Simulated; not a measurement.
triflic acid (CHF$_{3}$O$_{3}$S), singlet, geometry from GFN2-xTB. Base run: CAM-B3LYP/pcseg-1.

Here is a job for the program.
Input:
```yaml
crystal:
  periodic: [false, false, false]
  atoms:
    - {symbol: O, position_ang: [1.41469782, -0.49779905, -1.06169565]}
    - {symbol: S, position_ang: [0.80886675, 0.30104012, 0.16311669]}
    - {symbol: O, position_ang: [1.27034678, -0.28302073, 1.37173556]}
    - {symbol: O, position_ang: [0.90598970, 1.68891681, -0.07270317]}
    - {symbol: C, position_ang: [-0.97345522, -0.20872619, -0.06496558]}
    - {symbol: F, position_ang: [-1.73274043, 0.25154402, 0.91428660]}
    - {symbol: F, position_ang: [-1.43423367, 0.23041401, -1.22337302]}
    - {symbol: F, position_ang: [-1.01685156, -1.53813106, -0.06070275]}
    - {symbol: H, position_ang: [1.82502020, -1.32350365, -0.79066498]}
basis:
  gaussian:
    orbitals: pcseg-1.json
hamiltonian:
  xc: cam_b3lyp
```
The basis file holds pcseg-1 in the JSON format of the Basis Set Exchange.

Each row names what was changed in the base input (with any setting that the change needs).

```json
[
 {"change": "base", "ΔE vs base (eV)": "0.00", "<S^2>": "0.000"},
 {"change": "charge = -1; multiplicity = 2", "ΔE vs base (eV)": "1.93", "<S^2>": "0.752"},
 {"change": "charge = 1; multiplicity = 4", "ΔE vs base (eV)": "?", "<S^2>": "?"},
 {"change": "charge = 0; multiplicity = 5", "ΔE vs base (eV)": "16.54", "<S^2>": "6.010"},
 {"change": "charge = 0; multiplicity = 3; reference = restricted open-shell", "ΔE vs base (eV)": "?", "<S^2>": "2.000"},
 {"change": "charge = 1; multiplicity = 2; reference = restricted open-shell", "ΔE vs base (eV)": "12.70", "<S^2>": "0.750"},
 {"change": "charge = 1; multiplicity = 2", "ΔE vs base (eV)": "12.62", "<S^2>": "0.763"},
 {"change": "reference = unrestricted", "ΔE vs base (eV)": "0.00", "<S^2>": "0.000"},
 {"change": "charge = 2; multiplicity = 1", "ΔE vs base (eV)": "?", "<S^2>": "0.000"},
 {"change": "charge = 0; multiplicity = 3", "ΔE vs base (eV)": "8.34", "<S^2>": "2.008"},
 {"change": "charge = -1; multiplicity = 2; reference = restricted open-shell", "ΔE vs base (eV)": "1.95", "<S^2>": "0.750"}
]
```

### Question
Complete the blanks.

### Answer

- charge = 1; multiplicity = 4, ΔE vs base (eV): 20.95
- charge = 1; multiplicity = 4, <S^2>: 3.759
- charge = 0; multiplicity = 3; reference = restricted open-shell, ΔE vs base (eV): 8.41
- charge = 2; multiplicity = 1, ΔE vs base (eV): 32.89

All states are at the same geometry, so the differences are vertical. Another spin state of an ion may lie lower. Anions depend strongly on diffuse functions, and one that lies above the neutral species isn't bound at this level. A row whose <S^2> is well above S(S+1) is a mixture of spin states.
